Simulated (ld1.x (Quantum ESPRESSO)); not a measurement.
francium: one change to a TM potential, before and after

francium (Fr), norm-conserving Troullier–Martins (Kleinman–Bylander form), made with ld1.x (Quantum ESPRESSO) 7.5 (PBE, scalar-relativistic). Core [Xe] 4f14 5d10 6s2, reference 6p6 6d0 7s0 7p0 (charge +1). Waves: 7s (bound, empty): rc 4.20 bohr; 6p (bound): rc 2.40 bohr; 6d (bound, empty): rc 4.20 bohr. Local part: all-electron potential smoothed inside 4.05 bohr (lloc = -2). Core correction: Bessel-smoothed model core inside 1.45 bohr.

Change: local potential all-electron potential smoothed inside 1.86 bohr (lloc = -2).

Cutoffs: the cutoffs (Ry, on a coarse ladder) from which the occupation-weighted sum of valence levels, in a spherical-Bessel basis at the reference potential, stays within 10 and 1 mRy of its value at 400 Ry; they do not see the model core or the augmentation charge, which bear on the density cutoff. Errors are all-electron minus pseudo energies relative to the spin-unpolarised reference configuration.

Q: How do hardness, ghosts and transferability respond?

A: The potential gets neither clearly harder nor softer (18 Ry and 35 Ry → 18 Ry and 35 Ry); a bound ghost appears in s, which as a rule spoils a file; the number of tests that count goes from 6 to 5; of the 5 tests that both files solve, the error grows in 1 and shrinks in 2 by more than 15 % and 0.3 meV (median size 2.9 → 1.9 meV). In the separable form a ghost depends on how the local part lies against the semilocal potential of the channel, so the choice of the local part can create or remove one.

```csv
quantity,base,changed
"cutoff, loose",18 Ry,18 Ry
"cutoff, tight",35 Ry,35 Ry
bound ghosts,none,s
"tests counted (converged, no solver errors)",6 of 6,5 of 6
"error for 6p6 6d0 7s1 7p0, meV [ΔE -4.04 eV]",+2.9,+2.9
"error for 6p6 6d0 7s0.5 7p0, meV [ΔE -2.50 eV]",+0.5,+0.6
"error for 6p6 6d0 7s0 7p1, meV [ΔE -2.43 eV]",-40,+6.8
"error for 6p6 6d1 7s0 7p0, meV [ΔE -2.11 eV]",-3.1,-1.9
"error for 6p6 6d0.5 7s0.5 7p0, meV [ΔE -3.07 eV]",0.0,+0.7
s: phases at 4.55 bohr within 0.05 rad from the reference energy up to (Ry; the scan ends near 5),0.1,0.2
p: phases at 4.55 bohr within 0.05 rad from the reference energy up to (Ry; the scan ends near 5),-0.3,-0.1
d: phases at 4.55 bohr within 0.05 rad from the reference energy up to (Ry; the scan ends near 5),0.8,0.7
```

Changed file: Tests not counted: 6p5 6d0 7s1 7p0 (solver errors, printed error -2.0 eV). A true bound ghost makes a file unfit for plane-wave use even where its test errors are small: the radial tests pick states by their node count and pass the ghost by. Where a test does run into it, the solver fails or the error is huge.

Cost: of two timed runs behind this, the shorter took 2.1 s of wall time and the longer 2.2 s, on one thread (processor not recorded).
